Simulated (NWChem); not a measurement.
```tsv
	SMILES	formula	geometry optimised at
A	O[Si](Cl)(Cl)Br	SiHOBrCl2	PBE0/def2-SVP
B	[GaH]([OH])[CH]=C	C2H5GaO	PBE0/def2-SVP
C	[SiH3][TeH]	SiH4Te	PBE0/def2-SVP
D	[F][Al]([OH])[S]C	CH4AlFOS	PBE0/def2-SVP
```

Q: Rank by dipole moment, lowest first, as NWChem gives it at HCTH/407/def2-SVP; def2 core potentials past Kr. Flexible species stand in one conformer each, which need not be the lowest.

A: C (0.45 D), A (1.78 D), B (2.12 D), D (2.39 D)
